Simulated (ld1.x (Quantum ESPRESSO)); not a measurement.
Which change was made? (Po, TM)

polonium (Po), norm-conserving Troullier–Martins (Kleinman–Bylander form), made with ld1.x (Quantum ESPRESSO) 7.5 (BLYP, scalar-relativistic). Core [Xe] 4f14 5d10, reference 6s2 6p4. Waves: 6s (bound): rc 1.45 bohr; 6p (bound): rc 2.10 bohr. Local part: all-electron potential smoothed inside 1.10 bohr (lloc = -1). Core correction: none.

Cutoffs, loose and tight: the cutoffs (Ry, on a coarse ladder) from which the occupation-weighted sum of valence levels, in a spherical-Bessel basis at the reference potential, stays within 10 and 1 mRy of its value at 400 Ry. They do not see the model core or the augmentation charge, which bear on the density cutoff. Test errors are all-electron minus pseudo excitation energies from the reference, over the configurations 6s2 6p3; 6s2 6p2; 6s2 6p1; 6s0 6p6; 6s1 6p5; 6s2 6p4.3; 6s1 6p4; variants that change the core or the reference have their own tests. The largest error is taken over the tests solved by every variant that gives reliable tests at all, those not shown here included: 6s0 6p6; 6s2 6p3; 6s2 6p4.3.

The base gives: outcome: generated; cutoff, loose: 55 Ry; cutoff, tight: 160 Ry; bound ghosts: s, p, d; largest test error (meV): +233.

(1) After one change the result is: outcome: generated; cutoff, loose: 60 Ry; cutoff, tight: 160 Ry; bound ghosts: d; largest test error (meV): +238. Which change was it?
A. local potential all-electron potential smoothed inside 2.18 bohr (lloc = -1)
B. all radii scaled by about 0.91 (s 1.32, p 1.92 bohr); local potential all-electron potential smoothed inside 1.00 bohr (lloc = -1)
C. type ultrasoft; waves now 6s (bound): rcut 1.25, rcutus 1.45 bohr; 6s channel at 0.05 Ry: rcut 1.25, rcutus 1.45 bohr; 6p (bound): rcut 1.85, rcutus 2.10 bohr; 6p channel at 1 Ry: rcut 1.85, rcutus 2.10 bohr; local potential all-electron potential smoothed inside 1.65 bohr (lloc = -1); augmentation PSQ, inside the norm-conserving radii
D. wave 6s (bound): rc 1.45 bohr becomes 6s (bound): rc 1.34 bohr

Results:

(1) A. The others give: wave 6s (bound): rc 1.45 bohr becomes 6s (bound): rc 1.34 bohr → outcome: generated; cutoff, loose: 120 Ry; cutoff, tight: 200 Ry; bound ghosts: s, p, d; largest test error (meV): +272 | all radii scaled by about 0.91 (s 1.32, p 1.92 bohr); local potential all-electron potential smoothed inside 1.00 bohr (lloc = -1) → outcome: generated; cutoff, loose: 140 Ry; cutoff, tight: 230 Ry; bound ghosts: s, p, d; largest test error (meV): +363 | type ultrasoft; waves now 6s (bound): rcut 1.25, rcutus 1.45 bohr; 6s channel at 0.05 Ry: rcut 1.25, rcutus 1.45 bohr; 6p (bound): rcut 1.85, rcutus 2.10 bohr; 6p channel at 1 Ry: rcut 1.85, rcutus 2.10 bohr; local potential all-electron potential smoothed inside 1.65 bohr (lloc = -1); augmentation PSQ, inside the norm-conserving radii → outcome: failed: chargeps: negative rho.

Time and hardware: 5 timed runs behind this (1 unconverged or failed) lasted 0.17 to 4.7 s of wall time each (median 4.4 s), on one thread (processor not recorded).
